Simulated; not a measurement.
Consider the formal exchange of groups at a C–C bond: `C#CCCCl` + `CBC` → `CB(C)CCl` + `C#CC`.

Isolated molecules relaxed with PBE0-D4/def2-TZVP; ΔE leaves out vibrations. CCSD(T)/CBS adds triple-zeta CCSD(T) − MP2 to the extrapolated MP2 energy (def2 sets, frozen cores). This one scheme is used for every species. Functionals use def2-TZVPP. Each species was taken in one conformer, which may not be the lowest.

Is it downhill or uphill in electronic energy at CCSD(T)/CBS, and by how much? (Best estimate.)

Computed: Downhill: ΔE = -45.3 kJ/mol.

What do these levels give: PBE0-D4, ωB97X-V, HF/def2-TZVPP, SCS-MP2/def2-TZVPP, CCSD(T)/def2-TZVPP, CCSD/CBS(def2)? (Estimate.)

Computed: PBE0-D4 -47.7, ωB97X-V -43.4, HF/def2-TZVPP -35.1, SCS-MP2/def2-TZVPP -41.9, CCSD(T)/def2-TZVPP -45.5, CCSD/CBS(def2) -43.8 kJ/mol.

Largest T1 diagnostic among the species: 0.011.

In def2-TZVPP, CCSD(T) changes the Hartree–Fock value by −10.4 kJ/mol (the triples alone add −1.5 kJ/mol) and MP2 changes it by −10.1 kJ/mol. The D4 term adds −4.4 kJ/mol with B3LYP and −2.5 kJ/mol with PBE0; it sums over pairs of atoms, weighted by their polarisabilities, and B3LYP, whose exchange is more repulsive, gets the larger term.

B3LYP here is the variant with VWN-RPA as its local correlation; programs differ in this.

Wall times of runs on species here (7 to 13 atoms): PBE0-D4/def2-TZVPP single point (4 runs), 0.75 to 3 s each; CCSD(T)/def2-TZVPP single point (4 runs), 7 s to 2.2 min each. They ran on 2 to 4 threads of Arm Neoverse V1 or Intel Xeon Platinum 8488C (where recorded). Some hosts were shared, and the program was a development build.
